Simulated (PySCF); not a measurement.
## Ionisation energy of Ac⁷⁹⁺ by level of theory

Ac⁷⁹⁺ [Ne] → Ac⁸⁰⁺ [He] 2s2 2p5 [2p1/2^2 2p3/2^3, M_J = 3/2], as a difference of total energies. All numbers are calculated (PySCF 2.14, the two-component X2C-1e Hamiltonian, in an even-tempered Gaussian basis (16 s from 73 bohr⁻², ratio 2.4; 13 p from 94 bohr⁻², ratio 2.4; 5 d from 320 bohr⁻², ratio 2.6; 4 f from 490 bohr⁻², ratio 2.6)). Correlated levels: nothing frozen; the 20 highest virtual spinors dropped. "Screened" scales the spin-orbit matrix elements by Boettger's factors to mimic the two-electron term; Breit and QED terms are absent.

```tsv
method	ionisation energy (eV)
GHF (spin-free)	24399.6
GMP2 (spin-free)	24401.4
GHF (screened spin-orbit)	23509.3
GMP2 (screened spin-orbit)	23511.0
```

For this ion Breit and QED terms and the two-electron picture change, all absent here, outweigh the correlation shift from GHF to GMP2.

The spin-free rows lack the spin-orbit shift.

For comparison: 23480 ± 140 eV (theoretical estimate listed by NIST; NIST Atomic Spectra Database, ionization energies).
